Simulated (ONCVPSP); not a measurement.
## Ca (Z = 20): excitation energies, all-electron against ONCV

calcium, optimised norm-conserving Vanderbilt (ONCV), made with ONCVPSP 4.0.1 (PBE, fully relativistic). Core [Ar], reference 4s1.5 4p0.5. Waves: 4s: rc 2.80 bohr, ncon 4, nbas 9, qcut 3 1/bohr, 2 projectors, debl 3.3 Ha; 4p: rc 3.15 bohr, ncon 3, nbas 7, qcut 2.5 1/bohr, 3 projectors, debl 1.2 Ha; d scattering state at 0.03 Ha: rc 3.25 bohr, ncon 4, nbas 9, qcut 3.3 1/bohr, 2 projectors, debl 3.4 Ha. Local part: polynomial inside 1.85 bohr (lpopt 5, dvloc0 -1 Ha). Core correction: Teter function, fcfact 2, rcfact 1.35.

Open shells are filled in proportion to 2j + 1.

In the d channel the program set the typed energies aside and used -0.092, 3.308 Ha (j = l + 1/2; the other j can differ).

Energies are relative to the spin-unpolarised reference configuration 4s1.5 4p0.5; without spin polarisation the order of configurations can differ from experiment.

```
valence configuration  charge  ΔE all-electron (eV)  error AE − PS (meV)
              4s2 4p0       0                -1.196                 +0.3
              4s1 4p0      +1                 5.113                 -4.4
            4s1.5 4p0    +0.5                 1.307                 -1.0
              4s1 4p1       0                 1.225                 +1.0
```

Levels in the configuration 4s1 4p0:

```json
{"level": "4s j=1/2", "all-electron (eV)": "-8.965", "pseudo (eV)": "-8.967"}
```

Note: no bound ghost flagged; GHOST(+) flagged for s at 19.5 eV, p3/2 at 71.7 eV, p1/2 at 72.2 eV, d5/2 at 88.6 eV, d3/2 at 88.6 eV.

The ONCVPSP run behind this took 5.1 s of wall time on one thread (processor not recorded).
